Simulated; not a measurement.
Isoelectronic series with 19 electrons, each ion in its NIST ground configuration. Calculated with a radial shooting solver on a logarithmic mesh with Libxc functionals: Dirac Kohn-Sham, PBE, spin-unpolarised, spherical densities, finite nucleus; open shells fill j = l - 1/2 first; Fermi nuclear charge, rms radius of each element as measured or else 0.836 A^(1/3) + 0.57 fm. Total energies (hartree) and mean radii <r> (bohr) (* marks an orbital that is empty in some or all of the ions):

| ion | configuration | E (hartree) | 3d5/2* | 3d3/2 | 3p3/2 | 3p1/2 | 3s1/2 |
|---|---|---|---|---|---|---|---|
| At66+ | [Ar] 3d1 | -18049.4664 | 0.1410 | 0.1368 | 0.1601 | 0.1461 | 0.1560 |
| Rn67+ | [Ar] 3d1 | -18544.9008 | 0.1391 | 0.1348 | 0.1578 | 0.1436 | 0.1535 |
| Fr68+ | [Ar] 3d1 | -19049.7580 | 0.1372 | 0.1329 | 0.1556 | 0.1413 | 0.1511 |
| Ra69+ | [Ar] 3d1 | -19563.8011 | 0.1354 | 0.1310 | 0.1535 | 0.1389 | 0.1487 |
| Ac70+ | [Ar] 3d1 | -20087.5215 | 0.1336 | 0.1291 | 0.1514 | 0.1367 | 0.1463 |
| Th71+ | [Ar] 3d1 | -20620.2855 | 0.1319 | 0.1274 | 0.1494 | 0.1344 | 0.1440 |
| Pa72+ | [Ar] 3d1 | -21163.5923 | 0.1302 | 0.1256 | 0.1474 | 0.1322 | 0.1417 |
| U73+ | [Ar] 3d1 | -21715.9073 | 0.1285 | 0.1239 | 0.1455 | 0.1301 | 0.1395 |

Cost: 8 timed runs behind this took 0.09 s of wall time each, on one thread (processor not recorded).
